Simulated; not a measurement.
# Worked example: BH(CH3)F + C3H7I → BH(CH3)I + C3H7F

Species: BH(CH3)F, singlet; C3H7I (2-iodopropane) `CC(C)I`, singlet; BH(CH3)I, singlet; C3H7F (2-fluoropropane) `CC(C)F`, singlet. The partners trade F for I: B–F and C–I bonds give way to B–I and C–F.

Shapes, held fixed at every level: PBE0-D4/def2-TZVP. Programs: an electronic-structure code. The zero-point and thermal change to 298 K, harmonic and unscaled (PBE0-D4/def2-TZVP), is -0.6 kJ/mol.

At CCSD(T)/def2-TZVPP; 1 Eh = 2625.50 kJ/mol:

```
 species  energy (Eh)
BH(CH3)F  -165.020949
   C3H7I  -415.460775
BH(CH3)I  -362.386138
   C3H7F  -218.057166
```

Task: Work out ΔH(298 K) of the reaction at this level.

Result: 
1. Products less reactants: (-362.386138) + (-218.057166) − [(-165.020949) + (-415.460775)] = 0.038420 Eh = +100.9 kJ/mol.
2. With the thermal change: +100.9 + (-0.6) = +100.3 kJ/mol.

Other levels give +89.8 (HF/def2-TZVPP) to +107.9 kJ/mol (MP2/def2-TZVPP). No measured value is set beside it here. For atoms past krypton def2 sets carry core potentials with scalar relativity. Outer-core shells of I are correlated, in sets that cover them unevenly.

Cost: 24 timed runs behind this (inputs of 7 to 11 atoms) needed 0.75 s to 2.6 min of wall time each (median 5.5 s), on 2 to 4 threads of AMD EPYC 7R13 or Arm Neoverse V2 (where recorded). Some hosts were shared, so the times are rough. The program was a development build.
